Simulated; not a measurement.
A CCSD(T) single point on `[CH3][Zn][CH]1B[SiH2]1`.

```yaml
crystal:
  periodic: [false, false, false]
  atoms:
    - {symbol: C, position_ang: [-2.363069, 0.985711, 0.156481]}
    - {symbol: Zn, position_ang: [-0.524211, 0.400122, 0.311034]}
    - {symbol: C, position_ang: [1.358526, -0.058890, 0.698129]}
    - {symbol: B, position_ang: [2.290711, 0.174505, -0.414234]}
    - {symbol: Si, position_ang: [1.215261, -1.423868, -0.626573]}
    - {symbol: H, position_ang: [-3.046901, 0.189668, 0.457459]}
    - {symbol: H, position_ang: [-2.584721, 1.254550, -0.878580]}
    - {symbol: H, position_ang: [-2.547650, 1.858483, 0.785547]}
    - {symbol: H, position_ang: [1.469730, 0.103804, 1.770286]}
    - {symbol: H, position_ang: [3.281812, 0.776404, -0.669716]}
    - {symbol: H, position_ang: [-0.163345, -1.429586, -1.227631]}
    - {symbol: H, position_ang: [1.613867, -2.830903, -0.362192]}
basis:
  gaussian: {orbitals: def2-TZVPP}
correlation: {method: ccsd_t, frozen_orbitals: {B: 1, C: 1, H: 0, Si: 5, Zn: 9}}
output: {orbitals: {seedname: orbitals}}
```

```sh
$ dft run in.yaml --threads 4 --pin off --events-out ev --progress --plain --max-ram 10444MiB
```

Log, shortened:

```
Functional definition: HF
1782 factors; integrals over basis functions are off by at most 1.2e-3 eV
mean field evaluation 1: about -59076.1997 eV, gradient 4.2e1 eV
mean field evaluation 2: about -59076.6102 eV, gradient 4.2e1 eV
mean field evaluation 4: about -59081.2155 eV, gradient 7.8e0 eV
mean field evaluation 8: about -59081.3129 eV, gradient 6.0e-1 eV
mean field -59081.31395318 eV, -2171.1982410264 hartree, gradient 1.4e-6 eV, S^2 0.000000; 0 other end points of the search recorded, 0 dependent functions left out
17 core orbitals not correlated: weight in the atoms' cores, before any rotation towards them, 1.000 or more for the frozen orbitals, at most 0.000 for the correlated occupied ones
reference -59081.31395318 eV, -2171.1982410264 hartree; 17, 17 occupied and 263, 263 virtual orbitals, 1782 factors
second order -29.67440172 eV of doubles, -0.00000000 eV of singles
cycle   1  -28.50239570 eV  change     1.2e0 eV  update   1.4e-1
cycle   2  -29.36963756 eV  change   -8.7e-1 eV  update   5.5e-2
cycle   3  -29.57208813 eV  change   -2.0e-1 eV  update   2.5e-2
cycle   4  -29.54754326 eV  change    2.5e-2 eV  update   7.5e-3
cycle   5  -29.53829374 eV  change    9.2e-3 eV  update   3.2e-3
cycle   6  -29.54020193 eV  change   -1.9e-3 eV  update   1.3e-3
cycle   7  -29.54007245 eV  change    1.3e-4 eV  update   5.3e-4
cycle   8  -29.53951377 eV  change    5.6e-4 eV  update   2.1e-4
cycle   9  -29.53966053 eV  change   -1.5e-4 eV  update   9.6e-5
cycle  10  -29.53976339 eV  change   -1.0e-4 eV  update   4.1e-5
cycle  11  -29.53967313 eV  change    9.0e-5 eV  update   1.9e-5
cycle  12  -29.53969799 eV  change   -2.5e-5 eV  update   8.9e-6
perturbative correction -1.20747641 eV, -0.0443739394 hartree
Total energy: -59112.06112757 eV, -2172.3281788442 hartree
```

Hardware: 4 threads of an Intel Xeon Platinum 8488C on a shared host. Wall time 3.4 min, peak host memory 9.1 GiB.

MP2 recovers 96.5 % of the CCSD(T) correlation energy and the triples give 3.9 %; T1 = 0.0144.
